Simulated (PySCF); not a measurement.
Telling isomers of C₅H₄F₄O₂ apart by NMR

Method: GFN2-xTB structure, σ from GIAO-PBE0/pcSseg-1, in PySCF 2.14.0 with density-fitted response routines (a single conformation, equivalent nuclei averaged, no solvent, relativity neglected).

References, each an isolated molecule treated in the same way: TMS for $^{1}$H and $^{13}$C. Splittings of carbon signals by F and P are missing where no couplings were computed. Where no couplings were computed, multiplicities follow the n + 1 count of equivalent neighbours, and m marks all less simple cases (inequivalent or close neighbours, rings, F or P nearby). Shifts are as computed. Against solution values, carbons near 30 ppm lie about +3 ppm off and those near 130 ppm about +5 ppm. Of 1211 compounds with measured shifts, 218 miss one by over three times the rms of a fit or turn the order of signals round; such compounds aren't used in these exercises.

(1) Tabulate the signals of `F[C@@H]1C=C(OC(F)(F)F)OC1`, `FC(F)(F)O[C@@]1(F)C=CCO1`, `F/C=C/O/C=C(\F)OC(F)F` and their relative energies.

(2) What is the quickest way to tell F[C@@H]1C=C(OC(F)(F)F)OC1 from FC(F)(F)O[C@@]1(F)C=CCO1?

(3) What is the quickest way to tell F[C@@H]1C=C(OC(F)(F)F)OC1 from F/C=C/O/C=C(\F)OC(F)F?

(4) What is the quickest way to tell FC(F)(F)O[C@@]1(F)C=CCO1 from F/C=C/O/C=C(\F)OC(F)F?

Results:

(1) 
```tsv
SMILES	carbon types	δC	δH	E rel. (kcal/mol)
F[C@@H]1C=C(OC(F)(F)F)OC1	2×C 2×CH 1×CH2	169.1, 128.9, 98.1, 81.8, 78.8	6.26 (m, 1H), 4.93 (m, 1H), 4.86 (m, 1H), 4.73 (m, 1H)	9.6
FC(F)(F)O[C@@]1(F)C=CCO1	2×C 2×CH 1×CH2	142.3, 137.1, 133.5, 129.4, 81.3	6.46 (m, 1H), 6.11 (m, 1H), 5.26 (m, 1H), 5.24 (m, 1H)	0.0
F/C=C/O/C=C(\F)OC(F)F	1×C 4×CH	158.0, 151.9, 145.1, 124.6, 121.5	7.49 (m, 1H), 7.03 (m, 1H), 6.88 (m, 1H), 6.04 (m, 1H)	52.0
```

Energies are electronic energies at PBE0/pcSseg-1 on these geometries, without zero-point or thermal terms, each for the one conformer computed, which needn't be the lowest.

(2) Both give the same number of carbon signals, with the same numbers of each carbon type, so the positions decide. The first has a β carbon of an enol-ether or enamine type C=C (CH) at 81.8 ppm, the second an alkene CH at 142.3 ppm. Their most deshielded carbons lie at 169.1 and 142.3 ppm.

(3) Both give the same number of carbon signals, but DEPT or the intensities differ. The first has an sp3 CH2 bonded to O at 78.8 ppm, the second a β carbon of an enol-ether or enamine type C=C (CH) at 151.9 ppm. Their most deshielded carbons lie at 169.1 and 158.0 ppm. In the proton spectra the most deshielded non-exchanging signals are 6.26 (m, 1H) and 7.49 (m, 1H).

(4) Both give the same number of carbon signals, but DEPT or the intensities differ. The first has an allylic sp3 CH2 bonded to O at 81.3 ppm, the second an alkene carbon bearing oxygen (C) at 158.0 ppm. Their most deshielded carbons lie at 142.3 and 158.0 ppm. In the proton spectra the most deshielded non-exchanging signals are 6.46 (m, 1H) and 7.49 (m, 1H).

Time and hardware: 3 timed runs behind this (PBE0/pcSseg-1 NMR shielding; inputs of 15 atoms) took 33 to 53 s of wall time each, on one thread of Arm Neoverse V1 (where recorded). Some hosts were shared, so the times are rough.
